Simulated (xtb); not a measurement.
C₃H₅N₂, SMILES c1[nH+]c[nH]c1, charge +1. All values are semi-empirical tight-binding results from xtb (GFN2-xTB unless named), good for trends rather than for accurate numbers. Geometry: GFN2-xTB. The isomer is the one that the SMILES or the coordinates give; other isomers of the formula were not compared.

Optimised geometry:

Bonds (Å): C1–C2 1.362, C1–N5 1.362, C1–H6 1.071, C2–N3 1.362, C2–H7 1.071, N3–C4 1.328, N3–H8 1.013, C4–N5 1.328, C4–H9 1.074, N5–H10 1.013. Bond angles (°): C2–C1–N5 106.8, C2–C1–H6 130.2, N5–C1–H6 123.0, C1–C2–N3 106.8, C1–C2–H7 130.2, N3–C2–H7 123.0, C2–N3–C4 109.1, C2–N3–H8 125.2, C4–N3–H8 125.7, N3–C4–N5 108.1, N3–C4–H9 125.9, N5–C4–H9 125.9, C1–N5–C4 109.1, C1–N5–H10 125.2, C4–N5–H10 125.7.
Charge +1, spin multiplicity 1.

| Quantity | Value |
|---|---|
| point group as xtb finds it | C2v |
| orbital gap | 4.86 eV |
| zero-point energy | 51.2 kcal/mol |
| G − E(el) at 298.15 K (modified RRHO) | 35.0 kcal/mol |
| static polarisability (D4 model) | 48.1 bohr³ |
| solvation energy, GFN2-xTB/ALPB(water) | -60.9 kcal/mol |
| solvation energy, GFN2-xTB/ALPB(toluene) | -47.5 kcal/mol |

Computed IR lines (harmonic; lines under 4 % of the strongest left out, lines within 3 cm⁻¹ merged):
ν (cm⁻¹): 760 (vs), 798 (w), 835 (w), 1049 (w), 1072 (m), 1109 (w), 1479 (m), 1530 (w), 3156 (m), 3179 (w), 3194 (w), 3401 (vs), 3410 (w) (against the strongest line: vs over 80 %, s over 45 %, m over 15 %, w over 4 %, vw less)

Computed atomic charges and the Wiberg bond orders between heavy atoms:
charges (e) C1 0.01, C2 0.01, N3 0.01, C4 0.08, N5 0.01, H6 0.13, H7 0.13, H8 0.24, H9 0.14, H10 0.24. Bond orders C1–C2 1.60, C2–N3 1.24, N3–C4 1.39, C1–N5 1.24, C4–N5 1.39.
